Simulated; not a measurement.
## Ligand exchange: C3H5Br + SnH3(NH2) → C3H7N + SnH3Br

Species: C3H5Br (allyl bromide) `C=CCBr`, singlet; SnH3(NH2), singlet; C3H7N (allylamine) `C=CCN`, singlet; SnH3Br `[Br][SnH3]`, singlet. The partners trade Br for NH2: C–Br and Sn–NH2 bonds give way to C–NH2 and Sn–Br.

Shapes, held fixed at every level: PBE0-D4/def2-TZVP. Flexible molecules stand in one conformer, not always the lowest. Programs: an electronic-structure code. The zero-point and thermal change to 298 K, harmonic and unscaled (PBE0-D4/def2-TZVP), is +5.6 kJ/mol.

```csv
level,kind,ΔH(298 K) (kJ/mol),less CCSD(T)/def2-TZVPP
HF/def2-TZVPP,Hartree–Fock,-100.9,-28.1
B3LYP-D4/def2-TZVPP,global hybrid,-79.0,-6.2
wB97X-V/def2-TZVPP,range-separated hybrid,-83.6,-10.8
B2PLYP/def2-TZVPP,double hybrid,-77.3,-4.5
MP2/def2-SVP,perturbation theory,-97.0,-24.2
CCSD(T)/def2-SVP,coupled cluster or CI,-99.7,-26.9
CCSD/def2-SVP,coupled cluster or CI,-103.4,-30.6
CCSD(T)/def2-TZVPP,coupled cluster or CI,-72.8,0.0
```

The highest level, CCSD(T)/def2-TZVPP, gives ΔH(298 K) = -72.8 kJ/mol; the levels span -103.4 to -72.8. The column of differences is taken from that level and isn't an error. No measured value is set beside it here. For atoms past krypton def2 sets carry core potentials with scalar relativity. Relativity is left out for Br. Outer-core shells of Br, Sn are correlated, in sets that cover them unevenly. CCSD(T)/def2-TZVPP lies outside the range of all other levels here, so it shouldn't be taken on trust.

Run times: 24 timed runs behind this (inputs of 5 to 11 atoms) needed 1.5 to 86 s of wall time each (median 3.8 s), on 2 to 4 threads of Intel Xeon Platinum 8488C (where recorded). Of these: CCSD(T)/def2-SVP single point (4 runs), 1.5 to 2.9 s each; PBE0-D4/def2-TZVP vibrational analysis (4 runs), 31 to 86 s each. The times give a sense of scale, and aren't a controlled comparison. Some hosts were shared, so the times are rough. The program was a development build.
